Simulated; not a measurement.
Results of a calculation; reference values are marked as such.
Bk, 97 electrons, occupied as [Hg] 5f9 6p5 7s2 7p1 (not the ground configuration).

Level of theory: scalar-relativistic Kohn-Sham, PBE, spin-polarised, spherical densities, finite nucleus; open shells are filled with parallel spins first (spin-orbit coupling, left out, can overturn this in heavy ions); Fermi nuclear charge, rms radius 5.82 fm (estimated from 0.836 A^(1/3) + 0.57 fm) (a radial shooting solver on a logarithmic mesh with Libxc functionals).

Energy parts (hartree):
| part | energy |
|---|---|
| total | -32047.3919 |
| kinetic | 38540.0519 |
| electron-nucleus | -81892.5798 |
| Hartree | 11824.9073 |
| exchange-correlation | -519.7712 |

Orbitals (lengths in bohr, moments of r in powers of bohr; <r^-3> diverges for s and p1/2; r(max) is where P^2 peaks):
orbital  occ.  eigenvalue (hartree)    r(max)      <r^2>  <r^-3>      <r>
1s up       1             -4853.249  0.007360  0.0002247       -  0.01260
1s down     1             -4853.248  0.007360  0.0002247       -  0.01260
2s up       1             -926.5311   0.04444   0.003332       -  0.05284
2s down     1             -926.5296   0.04444   0.003332       -  0.05284
2p up       3             -755.0446   0.03857   0.003069   59690  0.04999
2p down     3             -755.0426   0.03857   0.003069   59690  0.04999
3s up       1             -238.0150    0.1262    0.02136       -   0.1365
3s down     1             -237.9918    0.1262    0.02136       -   0.1365
3p up       3             -190.9855    0.1303    0.02340   14780   0.1419
3p down     3             -190.9609    0.1303    0.02340   14790   0.1419
3d up       5             -153.3634    0.1068    0.01958    1561   0.1295
3d down     5             -153.3438    0.1068    0.01958    1562   0.1295
4s up       1             -62.60655    0.2803    0.09742       -   0.2939
4s down     1             -62.59077    0.2803    0.09743       -   0.2939
4p up       3             -47.27037    0.3021     0.1153    3999   0.3188
4p down     3             -47.25703    0.3021     0.1153    3998   0.3188
4d up       5             -32.95422    0.3047     0.1250   389.0   0.3298
4d down     5             -32.93937    0.3047     0.1250   388.9   0.3298
4f up       7             -18.20520    0.2619     0.1203   88.88   0.3215
4f down     7             -18.18225    0.2620     0.1202   88.88   0.3214
5s up       1             -14.35809    0.5746     0.4049       -   0.6019
5s down     1             -14.28550    0.5740     0.4034       -   0.6009
5p up       3              -9.50671    0.6413     0.5197   998.8   0.6806
5p down     3              -9.41404    0.6404     0.5173    1006   0.6790
5d up       5              -4.70472    0.7184     0.7097   80.66   0.7906
5d down     5              -4.59301    0.7166     0.7056   81.45   0.7882
5f up       7              -0.37282    0.8978      1.749   9.073    1.194
5f down     2              -0.25196    0.8942      1.876   8.932    1.224
6s up       1              -2.24129     1.210      1.945       -    1.320
6s down     1              -2.11528     1.211      1.971       -    1.328
6p up       3              -1.09099     1.457      3.042   158.0    1.644
6p down     2              -0.98906     1.468      3.160   150.5    1.674
7s up       1              -0.22979     3.100      14.59       -    3.596
7s down     1              -0.19962     3.156      15.17       -    3.667
7p up       1              -0.08021     4.405      31.25   11.10    5.236
7p down     0              -0.05586     4.525      33.44   10.57    5.411

The highest occupied level is 7p up at -2.183 eV. The spin density at the nucleus is -18.77 e/bohr^3 (1s -2.31, 2s -1.60, 3s -17.68, 4s 18.25, 5s -65.54, 6s 36.37, 7s 13.74). Spin moment in Bohr magnetons: 7. Summed over all electrons, <r^2> = 111.6 bohr^2, which gives a Langevin (diamagnetic) susceptibility term of -88.4 x 10^-6 cm^3/mol. The density falls to 0.001 e/bohr^3 at r = 5.48 bohr. The electron density at the nucleus is 1.055e+07 e/bohr^3 (large components only).

The calculation behind this took 0.38 s (wall time) on one thread (processor not recorded).
